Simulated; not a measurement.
Valence configurations of Bk (all share [Rn]). Method: Dirac Kohn-Sham, LDA (Slater exchange, Perdew-Wang correlation), spin-unpolarised, spherical densities, finite nucleus; open shells fill j = l - 1/2 first; Fermi nuclear charge, rms radius 5.82 fm (estimated from 0.836 A^(1/3) + 0.57 fm); computed with a radial shooting solver on a logarithmic mesh with Libxc functionals. Energies are relative to 5f9 7s2; eigenvalues in eV.

valence	E (eV)	e(5f5/2)	e(5f7/2)	e(6d3/2)	e(7p1/2)	e(7s1/2)
5f9 7s2	0.000	-4.238	-2.793	-	-	-4.133
5f9 7s1.5 7p0.5	1.370	-4.860	-3.414	-	-1.742	-4.519
5f8 6d1 7s2	2.715	-7.920	-6.378	-2.340	-	-4.689
5f9 6d0.5 7s1 7p0.5	2.732	-4.506	-3.062	-1.650	-1.695	-4.402
5f9 6d1 7s1	2.812	-3.696	-2.256	-1.133	-	-3.979
5f8 7s2 7p1	3.741	-10.257	-8.706	-	-2.449	-5.779
5f11	6.796	-1.548	-0.257	-	-	-
5f7 6d2 7s2	8.141	-11.702	-10.067	-3.224	-	-5.078

NIST lists [Rn] 5f9 7s2 as the ground configuration; this level of theory agrees among the configurations tried. The energies are those of spherical spin-averaged densities, not of single terms. No valid solution was reached for [Rn] 5f10 7s1; [Rn] 5f10 6d1.

Time and hardware: 10 timed runs behind this (2 unconverged or failed) lasted 0.19 to 1.9 s of wall time each (median 0.21 s), on one thread (processor not recorded).
